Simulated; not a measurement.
Problem. Excited configurations of Pu+: one electron is placed in a higher orbital outside [Rn] 5f6. The ground configuration is [Rn] 5f6 7s1. All-electron calculation, scalar-relativistic Kohn-Sham, PBE, spin-polarised, spherical densities, finite nucleus; open shells are filled with parallel spins first (spin-orbit coupling, left out, can overturn this in heavy ions); Fermi nuclear charge, rms radius 5.8948 fm. Program: a radial shooting solver on a logarithmic mesh with Libxc functionals. Excitation = E - E(ground); binding = E(ion) - E, where the ion is the core of charge +2; n* = 2/sqrt(2 binding) in atomic units, and the quantum defect is n - n*.

outer orbital  excitation (eV)  binding (eV)     n*  quantum defect  eigenvalue (eV)  <r> (bohr)
6d                       2.068         9.999  2.333           3.667           -6.608       3.100
6f                       8.450         3.617  3.879           2.121           -2.609       8.583
7d                       7.348         4.719  3.396           3.604           -3.613       7.741
7f                       9.615         2.453  4.710           2.290           -1.868       14.63

Estimate the row for 7p.

Solution. excitation (eV) 4.019; binding (eV) 8.048; n* 2.600; quantum defect 4.400; eigenvalue (eV) -6.138; <r> (bohr) 4.980. The Delta-SCF ionisation energy is 12.068 eV (NIST Atomic Spectra Database: 11.5 eV, semi-empirical). Self-interaction in the functional shifts the binding energies and quantum defects, so they are the method's values and not measured ones. Open shells are spherical and high-spin; term and fine-structure splittings are not resolved. Spin-orbit splitting is averaged out at the scalar-relativistic level.

Time and hardware: 7 timed runs behind this needed 0.35 to 0.48 s of wall time each (median 0.38 s), on one thread (processor not recorded).
